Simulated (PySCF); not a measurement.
# Structure revision by computed shifts

A compound C4H10NPSi gives the data below (simulated from a calculation) and was assigned the structure `C=CC/C=N/[SiH2]P`.

13C{1H} NMR (computed): δ 185.2 (CH), 26.8 (CH), 8.6 (CH2, 2C).

1H NMR (500 MHz, computed): δ 7.72 (m, 1H), 5.50 (m, 2H), 1.77 (m, 1H), 1.12 (m, 2H), 0.98 (m, 2H), 0.74 (m, 2H).

- coordinates at the GFN2-xTB level
- shielding tensors at PBE0/pcSseg-1 (GIAO)
- code: PySCF 2.14.0 with density-fitted response routines
- no relativistic terms, no solvent model, averaged over atoms made equivalent by symmetry, fast rotation or ring inversion, single conformer

Referencing at the same level of theory: 1H (σref 31.72), 13C (σref 186.93) vs TMS.

(1) Compare with the shifts computed for the proposed structure, pairing carbons in order of shift.

(2) Which isomer fits?

## Answers

(1) Numbering as in the mapped SMILES `[CH2:1]=[CH:2][CH2:3]/[CH:4]=[N:5]/[SiH2:6][PH2:7]`. Each H is labelled by its parent atom.

```
atom  computed for proposal  given list  difference
  C4                  182.4       185.2        -2.8
  C2                  141.5        26.8      +114.7
  C1                  124.5         8.6      +115.9
  C3                   50.4         8.6       +41.8
```

The rms difference is 84.2 ppm and the largest +115.9 ppm at C1 (terminal =CH2 carbon). The proposal also would give 4 carbon signals, not 3. The proposal doesn't fit.

(2) SMILES C1(/C=N/[SiH2]P)CC1.

- δC 185.2: C=N carbon.
- δC 26.8, 8.6: three-membered-ring carbon; carbons of three-membered rings are unusually shielded.
- δH 5.50: hydrogen on a silicon bonded to N, P.
- δH 1.12: hydrogen on a phosphorus bonded to Si.

Other isomers checked: C=CC(=C)[Si@@H](N)P (rms 107.8 ppm).

The shifts were computed for this structure.

Splittings by 31P in the carbon and heteronuclear signals aren't shown, as no couplings were computed. Shifts are as computed. Against solution values, carbons near 30 ppm lie about +3 ppm off and those near 130 ppm about +5 ppm. Of 1309 compounds with measured shifts, 239 miss one by over three times the rms of a fit or turn the order of signals round; such compounds aren't used in these exercises. Multiplicities follow the n + 1 count of equivalent neighbours, as no J values were calculated; m marks all less simple cases, F and P coupling included.

Time and hardware: 3 timed runs behind this (PBE0/pcSseg-1 NMR shielding; inputs of 17 atoms) took 34 to 53 s of wall time each, on one thread of Arm Neoverse N1 or Arm Neoverse V1. The hosts were shared with other jobs, which can slow a run.
